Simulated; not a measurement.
Input (CCSD(T)/def2-SVPD):

Input:
```yaml
crystal:
  periodic: [false, false, false]
  atoms:
    - {symbol: Bi, position_ang: [-1.03861121, 0.00000000, -0.00000000]}
    - {symbol: I, position_ang: [0.81325217, 0.00000000, -2.28329606]}
    - {symbol: I, position_ang: [0.81325217, 0.00000000, 2.28329606]}
basis:
  gaussian:
    orbitals: def2-SVPD
total_charge: -1
magnetization: {spin_polarized: false}
correlation: {method: ccsd_t, electrons: outside_noble_gas}
output: {forces: true}
```

Output:

```
Functional definition: HF
integrals: 0.17 GiB planned
1291 factors; integrals over basis functions are off by at most 1.4e-4 eV
mean field: 0.63 GiB planned
mean field evaluation 1: about -21959.2480 eV, gradient 1.3e1 eV
mean field evaluation 2: about -21959.3634 eV, gradient 1.3e1 eV
mean field evaluation 4: about -21960.0077 eV, gradient 1.0e0 eV
mean field evaluation 8: about -21960.0208 eV, gradient 6.4e-5 eV
mean field evaluation 16: about -21959.8755 eV, gradient 1.0e0 eV
mean field evaluation 32: about -21955.8941 eV, gradient 5.3e-5 eV
mean field evaluation 64: about -21955.8941 eV, gradient 1.8e-3 eV
mean field evaluation 96: about -21944.7681 eV, gradient 2.2e1 eV
mean field evaluation 128: about -21955.8941 eV, gradient 8.3e-4 eV
mean field -21960.02084744 eV, -807.0158811068 hartree, gradient 2.4e-6 eV, S^2 0.000000; 5 other end points of the search recorded, 0 dependent functions left out; unrestricted orbitals would lower it
determinant -21960.02084744 eV, -807.0158811068 hartree, with singles and doubles -21968.50085369 eV, -807.3275155885 hartree
determinant -21957.10070133 eV, -806.9085677164 hartree, with singles and doubles -21965.77500428 eV, -807.2273424701 hartree
determinant -21955.89406716 eV, -806.8642247287 hartree, with singles and doubles -21964.67391104 eV, -807.1868780399 hartree
27 core orbitals not correlated
reference -21960.02084744 eV, -807.0158811068 hartree; 10, 10 occupied and 65, 65 virtual orbitals, 1291 factors
densities: 0.45 GiB planned
second order -7.76384705 eV of doubles, -0.00000000 eV of singles
coupled cluster: 0.31 GiB planned
cycle   1  -8.48095996 eV  change   -1.2e-1 eV  update   2.1e-2
cycle   2  -8.49142502 eV  change   -1.0e-2 eV  update   5.5e-3
cycle   3  -8.49257382 eV  change   -1.1e-3 eV  update   2.5e-3
cycle   4  -8.49292040 eV  change   -3.5e-4 eV  update   6.5e-4
cycle   5  -8.49282978 eV  change    9.1e-5 eV  update   1.8e-4
cycle   6  -8.49285767 eV  change   -2.8e-5 eV  update   8.1e-5
cycle   7  -8.49286661 eV  change   -8.9e-6 eV  update   3.0e-5
cycle   8  -8.49286748 eV  change   -8.7e-7 eV  update   1.1e-5
cycle   9  -8.49286839 eV  change   -9.0e-7 eV  update   4.5e-6
cycle  10  -8.49286894 eV  change   -5.5e-7 eV  update   2.0e-6
cycle  11  -8.49286921 eV  change   -2.7e-7 eV  update   8.8e-7
perturbative correction -0.28460553 eV, -0.0104590603 hartree
the calculation of the forces begins
Total energy: -21968.79832218 eV, -807.3384473539 hartree
Atom 0 at    -1.038611     0.000000    -0.000000 Å, force    -0.383002     0.000000     0.000000 eV/Å
Atom 1 at     0.813252     0.000000    -2.283296 Å, force     0.191501     0.000000    -0.228020 eV/Å
Atom 2 at     0.813252     0.000000     2.283296 Å, force     0.191501     0.000000     0.228020 eV/Å
Dipole moment:    -0.498048    -0.000000    -0.000000 e Å
```
